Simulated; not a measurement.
Results of a calculation; reference values are marked as such.
Dispersion coefficients C6 (hartree bohr^6) between ground-configuration atoms and ions, from the Casimir-Polder integral (3/pi) of alpha_A(iw) alpha_B(iw). Code: a radial shooting solver on a logarithmic mesh with Libxc functionals. Model: scalar-relativistic Kohn-Sham, PBE, spin-polarised, spherical densities, finite nucleus; open shells are filled with parallel spins first (spin-orbit coupling, left out, can overturn this in heavy ions); Fermi nuclear charge, rms radius of each element as measured or else 0.836 A^(1/3) + 0.57 fm. Response by self-consistent Sternheimer equations with the Hartree and adiabatic LDA kernel, the relativistic mass of each level held fixed and spin-orbit coupling left out. For heavy and open-shell atoms this level of theory can miss by tens of per cent.

C6,Ho3+,Bi3+,Sg3+,N,No,Ag
Ho3+,27.52,,,,,
Bi3+,39.49,58.23,,,,
Sg3+,44.35,65.22,73.12,,,
N,25.57,39.30,43.81,28.18,,
No,142.8,233.3,261.3,179.9,1471,
Ag,82.48,131.5,147.0,98.47,742.2,384.0

Static polarisabilities (bohr^3): Ho3+ ([Xe] 4f10) 5.240, Bi3+ ([Hg]) 9.518, Sg3+ ([Rn] 5f14 6d3) 10.83, N ([He] 2s2 2p3) 8.279, No ([Rn] 5f14 7s2) 109.2, Ag ([Kr] 4d10 5s1) 48.43. The combination rule 2 Ca Cb / ((alpha_b/alpha_a) Ca + (alpha_a/alpha_b) Cb) gives 243.6 for Sg3+-No, against 261.3 from the integral.

Cost: 6 timed runs behind this took 0.2 to 2.3 s of wall time each (median 1.3 s), on one thread (processor not recorded).
